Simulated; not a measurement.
Results of a calculation; reference values are marked as such.
Exchange energies: the exact (Fock) value of the Kohn-Sham orbitals and density-functional approximations, as 100 (|E| - |E exact|)/|E exact|, negative where the magnitude is too small. Species: Nd50+ [Ne]; Bh [Rn] 5f14 6d5 7s2; C2+ [He] 2s2; Te4+ [Kr] 4d10 5s2; C5+ 1s1. Level of theory: non-relativistic Kohn-Sham, exchange-only B88, spin-polarised, spherical densities, point nucleus (a radial shooting solver on a logarithmic mesh with Libxc functionals). Every spin shell is full or empty, so the densities are truly spherical. Functionals are evaluated on that one density, not self-consistently.

| functional | Nd50+ | Bh | C2+ | Te4+ | C5+ |
|---|---|---|---|---|---|
| exact (hartree) | -99.6845 | -553.015 | -4.30470 | -167.576 | -1.87023 |
| LDA | -8.11 | -3.33 | -12.83 | -4.80 | -14.20 |
| B88 | -0.39 | +0.05 | -0.15 | +0.03 | -0.82 |
| PBEsol | -3.79 | -1.60 | -5.27 | -2.24 | -6.29 |
| WC | -1.97 | -0.55 | -3.01 | -0.85 | -3.99 |
| B86b | -0.44 | -0.03 | -0.08 | 0.00 | -1.08 |
| APBE | 0.00 | +0.18 | +0.63 | +0.31 | -0.49 |
| SCAN | +0.25 | -0.03 | -0.31 | +0.16 | +0.03 |
| Tao-Mo | -0.74 | -0.83 | +0.67 | -0.81 | +0.05 |

Timing: 5 timed runs behind this needed 0.05 to 0.35 s of wall time each (median 0.08 s), on one thread (processor not recorded).
